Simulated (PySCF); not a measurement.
Predicted microwave data (CAM-B3LYP/def2-SVPD in PySCF (dipole) on a GFN2-xTB geometry, gas phase) for one isomer of C4H7NO2:

| Property | Result |
| --- | --- |
| Rotational constants | A = 7839, B = 1538, C = 1297 MHz |
| Dipole components | \|μa\| = 3.13 D, \|μb\| = 2.22 D, \|μc\| = 0.00 D |
| Inertial defect | -3.21 u·Å² |
| κ | -0.93 |

**Question.** Which candidate fits, each taken in the one conformer that was computed?
A. `[H]/[N:1]=[CH:2]\[CH2:3][CH2:4][C:5](=[O:6])[OH:7]` with N1–C2–C3–C4 -117°, C2–C3–C4–C5 70°, C3–C4–C5–O6 36°, C4–C5–O7–H -179°
B. `[CH3:1][O:2][CH:3]([C:4]#[N:5])[O:6][CH3:7]` with C1–O2–C3–C4 -173°, O2–C3–O6–C7 -174°
C. `[CH2:1]=[C:2]([NH:3][CH:4]=[O:5])[O:6][CH3:7]` with C1–C2–N3–C4 0°, C2–N3–C4–O5 0°, C1–C2–O6–C7 0°
D. `[CH2:1]=[N:2][CH2:3][O:4][C:5]([CH3:6])=[O:7]` with C1–N2–C3–O4 5°, N2–C3–O4–C5 -94°, C3–O4–C5–C6 178°

**Answer.** C. It is C=C(NC=O)OC, a near-prolate asymmetric top, point group Cs. The candidates at the same level (rigid rotor, commonest isotopes):

```
          SMILES  A (MHz)  B (MHz)  C (MHz)  μa (D)  μb (D)  μc (D)  Δ (u·Å²)  point group                        rotor
[H]/N=C\CCC(=O)O     4474     1728     1573    1.57    2.63    0.13    -84.15           C1               asymmetric top
      COC(C#N)OC     3412     2312     1453    2.57    3.07    2.00    -18.99           C1               asymmetric top
     C=C(NC=O)OC     7839     1538     1297    3.13    2.22    0.00     -3.21           Cs  near-prolate asymmetric top
     C=NCOC(C)=O     5328     1709     1660    0.77    2.18    1.27    -86.02           C1  near-prolate asymmetric top
```

`COC(C#N)OC` has A 56 % too low; `[H]/N=C\CCC(=O)O` has A 43 % too low; `C=NCOC(C)=O` has A 32 % too low. In the right answer the mirror of this Cs structure is the ab plane, so μc vanishes by symmetry. No structure here is proved a minimum.

Timing: 4 timed runs behind this (TDDFT CAM-B3LYP/def2-SVPD; inputs of 14 atoms) needed 29 to 85 s of wall time each, on one thread of various AMD EPYC, Arm Neoverse and Intel Xeon processors. The hosts were shared with other jobs, which can slow a run.
